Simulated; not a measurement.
`BN(C)[SiH3]` + `N1[SiH2]P1` → `[SiH3]N1[SiH2]P1` + `BNC` at 600 K and 1 bar (ligand exchange at the Si–N bond).

Program: an electronic-structure code. Geometries: PBE0-D4/def2-TZVP. ΔE: electronic, gas phase. CCSD(T)/CBS adds triple-zeta CCSD(T) − MP2 to the extrapolated MP2 energy (def2 sets, frozen cores).

```tsv
species	CCSD(T)/CBS energy (Eh)	H − E (kJ/mol)	S (J/(mol·K))
`BN(C)[SiH3]`	-411.47782	300.3	413.5
`N1[SiH2]P1`	-687.10203	151.0	345.6
`[SiH3]N1[SiH2]P1`	-977.41004	211.7	438.4
`BNC`	-121.18426	242.2	328.7
```

H − E and S are ideal-gas, rigid-rotor, harmonic terms from PBE0-D4/def2-TZVP, for one conformer and one mirror image of each species. 1 Eh = 2625.50 kJ/mol, R = 8.31446 J/(mol·K).

Problem. By hand: ΔE, ΔH, ΔS and ΔG.

Solution. ΔE = (-977.41004) + (-121.18426) − (-411.47782) − (-687.10203) = -0.01445 Eh = -37.9 kJ/mol. Δ(H − E) = 211.7 + 242.2 − 300.3 − 151.0 = 2.6, so ΔH = -35.3 kJ/mol. ΔS = 438.4 + 328.7 − 413.5 − 345.6 = 8.0 J/(mol·K). ΔG = -35.3 − 600 × (8.0)/1000 = -40.1 kJ/mol.

Problem. By hand: the equilibrium constant, and the temperature at which ΔG would vanish if ΔH and ΔS stayed fixed.

Solution. log₁₀ K = −ΔG/(RT ln 10) = 3.5. ΔH and −TΔS have one sign here, so there is no such temperature.

The number of gas molecules stays the same, so ΔS is small and ΔH decides. A doubt of 5 kJ/mol in ΔE shifts log₁₀ K by 0.4 here. Other conformers and mirror images would add mixing entropy, several J/(mol·K) or more a flexible species. These are equilibria of isolated gas molecules and say nothing of rates. Largest T1 diagnostic: 0.015 (customary marks: 0.02 for closed shells, 0.045 for open ones).

ΔS is within the doubt of such terms, so its sign, and with it that verdict, could turn.

Wall-clock times of runs on species here (7 to 12 atoms): PBE0-D4/def2-TZVP relaxation (4 runs), 4.7 to 52 s each; PBE0-D4/def2-TZVP vibrational analysis (4 runs), 28 s to 3.8 min each. They ran on 2 to 4 threads of various Arm Neoverse and Intel Xeon processors (where recorded). Some hosts were shared, so the times are rough. The program was a development build.
